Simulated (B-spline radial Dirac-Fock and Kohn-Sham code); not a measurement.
**Kohn-Sham estimates against Dirac-Fock for the levels of Lr⁴⁺**

System: Lr⁴⁺, [Rn] 5f13.

The density-functional columns are spherical, spin-unpolarised Dirac-Kohn-Sham results without Breit or QED terms: −ε is minus the orbital energy of the initial state and ΔSCF the difference of two total energies. The reference in the last column comes from Dirac-Fock ΔSCF + Breit + QED. All numbers are from an atomic code on a B-spline grid, in eV; a selection of levels is shown. The Kohn-Sham columns are given as differences from the reference. For the 1s level of heavy atoms much of the gap between ΔSCF and the reference is the Breit and QED part, -1104.4 eV here; for other levels the error of the functional can be larger.

```
     level  PBE −ε − DF  PBE ΔSCF − DF  LDA −ε − DF  LDA ΔSCF − DF  Dirac-Fock
    K (1s)       +286.2        +1231.0       +177.9        +1118.3    153009.3
   L1 (2s)       -161.9          +22.3       -181.0           +3.6     30144.6
L2 (2p1/2)        -70.1         +177.3        -80.3         +167.1     29155.3
L3 (2p3/2)       -155.2          +19.5       -158.3          +16.7     22410.5
   M1 (3s)       -125.0          -69.6       -130.1          -74.6      7987.5
M2 (3p1/2)        -96.3          -35.3        -98.7          -37.6      7534.4
M3 (3p3/2)       -104.5          -55.2       -105.0          -55.6      5923.2
M4 (3d3/2)        -79.0          -18.7        -78.7          -18.4      5231.2
M5 (3d5/2)        -83.6          -27.0        -83.2          -26.5      4932.3
   N1 (4s)        -76.9          -52.7        -79.0          -54.8      2237.9
N2 (4p1/2)        -65.2          -40.6        -66.1          -41.5      2025.5
N3 (4p3/2)        -63.9          -42.6        -64.6          -43.2      1578.8
N4 (4d3/2)        -48.4          -26.6        -48.4          -26.5      1247.8
N5 (4d5/2)        -48.1          -27.1        -48.1          -27.0      1169.9
   O1 (5s)        -33.1          -20.3        -32.7          -19.9       572.2
O2 (5p1/2)        -27.2          -14.6        -26.5          -13.9       481.5
O3 (5p3/2)        -29.0          -17.6        -29.1          -17.6       364.9
O4 (5d3/2)        -19.1           -8.1        -18.9           -7.9       231.0
O5 (5d5/2)        -19.1           -8.3        -19.0           -8.2       213.6
 O6,7 (5f)         -6.6           +2.7         -6.3           +3.0       61.20
   P1 (6s)        -11.6           -3.1        -11.1           -2.7       124.0
P2 (6p1/2)         -7.1           +0.8         -6.6           +1.3       93.08
P3 (6p3/2)         -5.9           +1.1         -5.5           +1.6       71.89
```

Values without a named source are computed, but for edge energies of neutral atoms, which are taken from tables.

Time and hardware: one of the runs behind this took 19 s of wall time on one thread of AMD EPYC 7R43 (Zen 3). The host was shared, so the time is rough.
